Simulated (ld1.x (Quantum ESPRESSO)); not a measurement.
**Plane-wave convergence, TM potential for vanadium**

```
Element                 : vanadium
Generator               : ld1.x (Quantum ESPRESSO) 7.5
Type                    : norm-conserving Troullier–Martins (Kleinman–Bylander form)
Functional              : PBEsol
Relativity              : scalar-relativistic
Frozen core             : [Ne] 3s2
Valence charge          : 11
Reference configuration : 3p6 3d4 4s1 4p0
Partial waves           : 4s (bound): rc 3.00 bohr; 3p (bound): rc 1.35 bohr; 3d (bound): rc 1.30 bohr
Local potential         : the d channel
Core correction         : none
```

The pseudo-atom Hamiltonian at the reference potential is diagonalised in spherical Bessel functions j_l(qr) that vanish at 20 bohr, with q² up to the cutoff. All-electron valence levels (Ry): 4s -0.2854, 3p -2.9718, 4p -0.0752, 3d -0.1794.

Problem. How do the lowest levels (Ry) of each channel move with the cutoff, and are there ghosts?

Solution.

| cutoff (Ry) | s #1 | s #2 | s #3 | p #1 | p #2 | d #1 | d #2 | f #1 | Σ f·Δε (mRy) |
| --- | --- | --- | --- | --- | --- | --- | --- | --- | --- |
| 8 | -4.8476 | -0.2834 | 0.0059 | -1.4730 | -0.0280 | 0.0463 | 0.1237 | 0.1038 | 9898.0 |
| 18 | -12.4723 | -0.2853 | 0.0059 | -2.6002 | -0.0619 | 0.0445 | 0.1169 | 0.1038 | 3125.6 |
| 40 | -16.6669 | -0.2854 | 0.0058 | -2.9663 | -0.0744 | 0.0296 | 0.0827 | 0.1038 | 869.2 |
| 60 | -17.3472 | -0.2854 | 0.0058 | -2.9715 | -0.0747 | -0.0764 | 0.0568 | 0.1038 | 414.4 |
| 110 | -17.4536 | -0.2854 | 0.0058 | -2.9719 | -0.0747 | -0.1783 | 0.0537 | 0.1038 | 4.5 |
| 180 | -17.4568 | -0.2854 | 0.0058 | -2.9719 | -0.0747 | -0.1794 | 0.0537 | 0.1038 | 0.2 |
| 400 | -17.4570 | -0.2854 | 0.0058 | -2.9719 | -0.0747 | -0.1794 | 0.0537 | 0.1038 | 0.0 |

Result: ghost state, extra bound levels that the all-electron valence spectrum of the same l lacks: s at -237.5 eV (a true bound ghost makes a file unfit for plane-wave use); 10 mRy is reached at 110 Ry and 1 mRy at 140 Ry.

2 of 7 tests not solved or not reliable.

Run time: the calculation behind this took 2.5 s (wall time) on one thread (processor not recorded).
